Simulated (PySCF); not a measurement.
A species of formula C5H10OSi has this rotational fingerprint, computed with PBE0-D3(BJ)/def2-SVP geometry optimisation, gas phase in PySCF 2.14.0:

* Rotational constants: A = 13733, B = 605.1, C = 600.3 MHz
* Dipole components: |μa| = 0.17 D, |μb| = 0.66 D, |μc| = 0.70 D
* Inertial defect: -30.20 u·Å²
* κ: -1.00

Question: Which structure is it? (One computed conformer of each.)
A. `[CH2:1]=[CH:2]/[CH:3]=[CH:4]/[CH2:5][O:6][SiH3:7]` with C1–C2–C3–C4 -179°, C3–C4–C5–O6 132°, C4–C5–O6–Si7 180°
B. `[SiH3:1][O:2]/[CH:3]=[CH:4]\[CH:5]1[CH2:6][CH2:7]1` with Si1–O2–C3–C4 161°, C3–C4–C5–C6 -146°
C. `[CH2:1]=[C:2]([O:3][SiH3:4])[CH:5]1[CH2:6][CH2:7]1` with C1–C2–O3–Si4 0°, C1–C2–C5–C6 34°
D. `[CH3:1][O:2][C@@H:3]1[CH:4]=[CH:5][CH2:6][SiH2:7]1` with C1–O2–C3–C4 -171°
E. `[CH2:1]=[CH:2]/[CH:3]=[CH:4]/[O:5][SiH2:6][CH3:7]` with C1–C2–C3–C4 180°, C3–C4–O5–Si6 180°, C4–O5–Si6–C7 180°

Answer: A. It is C=C/C=C/CO[SiH3], a near-prolate asymmetric top, point group C1. The candidates at the same level (rigid rotor, commonest isotopes):

```
              SMILES  A (MHz)  B (MHz)  C (MHz)  μa (D)  μb (D)  μc (D)  Δ (u·Å²)  point group                        rotor
CO[C@@H]1C=CC[SiH2]1     4003     1664     1256    0.33    0.49    0.79    -27.61           C1               asymmetric top
    C=C/C=C/O[SiH2]C    11638    675.7    646.1    1.97    0.43    0.00     -9.15           Cs  near-prolate asymmetric top
    C=C/C=C/CO[SiH3]    13733    605.1    600.3    0.17    0.66    0.70    -30.20           C1  near-prolate asymmetric top
   [SiH3]O/C=C\C1CC1     7415    819.2    792.8    0.53    0.35    0.31    -47.57           C1  near-prolate asymmetric top
   C=C(O[SiH3])C1CC1     6279     1067    994.1    0.15    0.03    0.00    -45.61           Cs  near-prolate asymmetric top
```

`C=C(O[SiH3])C1CC1` has B 76 % too high; `C=C/C=C/O[SiH2]C` has A 15 % too low; `[SiH3]O/C=C\C1CC1` has A 46 % too low; `CO[C@@H]1C=CC[SiH2]1` has B 175 % too high. No structure here is proved a minimum.

Run times: 5 timed runs behind this (PBE0-D3(BJ)/def2-SVP geometry optimisation; inputs of 17 atoms) needed 56 to 96 s of wall time each (median 73 s), on one thread of Arm Neoverse V1 or Arm Neoverse V2. The hosts were shared with other jobs.
